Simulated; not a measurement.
Results of a calculation; reference values are marked as such.
Correlation energies from several functionals, in hartree. Species: Cu [Ar] 3d10 4s1; Kr [Kr]; Ag+ [Kr] 4d10. Level of theory: non-relativistic Kohn-Sham, exchange-only LDA, spin-polarised, spherical densities, point nucleus (a radial shooting solver on a logarithmic mesh with Libxc functionals). Every spin shell is full or empty, so the densities are truly spherical. Functionals are evaluated on that one density, not self-consistently.

| functional | Cu | Kr | Ag+ |
|---|---|---|---|
| PW92 | -2.5403 | -3.2661 | -4.4080 |
| VWN5 | -2.5524 | -3.2807 | -4.4275 |
| PZ | -2.5354 | -3.2643 | -4.4058 |
| Chachiyo | -2.5002 | -3.2185 | -4.3488 |
| PBE | -1.3379 | -1.7604 | -2.4526 |
| PBEsol | -1.5359 | -2.0110 | -2.7760 |
| LYP | -1.3673 | -1.7486 | -2.3435 |
| P86 | -1.5213 | -2.0028 | -2.7745 |
| PW91 | -1.4530 | -1.9080 | -2.6496 |
| AM05 | -2.3370 | -3.0178 | -4.1029 |
| OP (B88) | -1.3161 | -1.6875 | -2.2798 |
| TPSS | -1.3405 | -1.7640 | -2.4543 |
| revTPSS | -1.3633 | -1.7913 | -2.4837 |
| r2SCAN | -1.3705 | -1.7728 | -2.4622 |

Timing: 3 timed runs behind this took 0.25 to 0.3 s of wall time each, on one thread (processor not recorded).
